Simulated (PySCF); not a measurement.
F$_{6}$Re (SMILES [F][Re]([F])([F])([F])([F])[F]), doublet, geometry from GFN2-xTB (such geometries of metal compounds can be far from the true shape) (the multiplicity is a formal guess) (core potentials on Re).

PySCF was given this input:
```python
from pyscf import gto, scf, dft

mol = gto.M(
    atom='''
Re    0.00000000   -0.00000000    0.00000000
F     1.10905314   -0.46150799   -1.35505160
F    -1.10905314    0.46150799    1.35505160
F    -1.11122240    0.75995228   -1.16831620
F    -0.88020309   -1.57166272   -0.18512734
F     0.88020309    1.57166272    0.18512734
F     1.11122240   -0.75995228    1.16831620
''',
    basis='def2-svp',
    ecp={'Re': 'def2-svp'},
    spin=1,
    verbose=4,
)

mf = dft.UKS(mol)
mf.xc = 'pbe0'
mf.kernel()
```

Task: What does this run give for the HOMO energy, number of basis functions, dipole moment, <S^2>, total energy, Mulliken (on the basis functions themselves) charges in atom order?

Result: 
| Property | Value |
|---|---|
| HOMO energy | -8.51 eV |
| number of basis functions | 116 |
| dipole moment | 0.00 D |
| <S^2> | 0.753 |
| total energy | -676.4281 Eh |
| Mulliken (on the basis functions themselves) charges in atom order | Re1 1.75, F2 -0.30, F3 -0.30, F4 -0.27, F5 -0.30, F6 -0.30, F7 -0.27 |

These values belong to the state on which the SCF converged, which isn't shown to be the lowest.

Task: Roughly what does it cost on one core?

Result: very roughly 18 core-seconds.
